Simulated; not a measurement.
InEt2(NMe2) (C6H16InN). Charge 0, multiplicity 1. Geometry PBE0-D4/def2-SVP; atoms count from 1.

```xyz
24

In    0.206    0.297    0.545
C    -1.442    1.103    1.715
C    -2.128    2.298    1.058
H    -1.063    1.369    2.715
H    -2.158    0.277    1.863
H    -2.977    2.665    1.661
H    -1.441    3.150    0.925
H    -2.528    2.050    0.061
C     2.373    0.233    0.739
C     2.921   -1.162    1.023
H     2.672    0.941    1.528
H     2.784    0.627   -0.206
H     4.024   -1.164    1.084
H     2.550   -1.567    1.979
H     2.642   -1.885    0.240
N    -0.444   -0.636   -1.167
C     0.440   -1.181   -2.156
C    -1.829   -0.810   -1.496
H     0.299   -2.275   -2.297
H     1.495   -1.023   -1.878
H     0.294   -0.720   -3.156
H    -2.481   -0.390   -0.714
H    -2.104   -0.315   -2.453
H    -2.106   -1.881   -1.612
```

In the def2 sets In takes a core potential; there is no spin–orbit coupling.

(1) Estimate the Mulliken populations from the PBE0/def2-TZVP orbitals of the program.

(2) And the Mayer bond orders between heavy atoms (over 0.3)?

Answers

(1) 
| atom | charge (e) |
| --- | --- |
| In1 | 0.67 |
| C2 | -0.47 |
| C3 | -0.39 |
| H4 | 0.13 |
| H5 | 0.13 |
| H6 | 0.13 |
| H7 | 0.12 |
| H8 | 0.13 |
| C9 | -0.47 |
| C10 | -0.38 |
| H11 | 0.13 |
| H12 | 0.13 |
| H13 | 0.13 |
| H14 | 0.12 |
| H15 | 0.13 |
| N16 | -0.33 |
| C17 | -0.28 |
| C18 | -0.28 |
| H19 | 0.10 |
| H20 | 0.12 |
| H21 | 0.10 |
| H22 | 0.12 |
| H23 | 0.10 |
| H24 | 0.10 |
Mulliken values depend strongly on the basis.

(2) In1–C2 0.88 (2.18 Å); In1–C9 0.88 (2.18 Å); In1–N16 1.01 (2.06 Å); C2–C3 1.00 (1.53 Å); C9–C10 1.00 (1.53 Å); N16–C17 1.01 (1.43 Å); N16–C18 1.01 (1.43 Å).
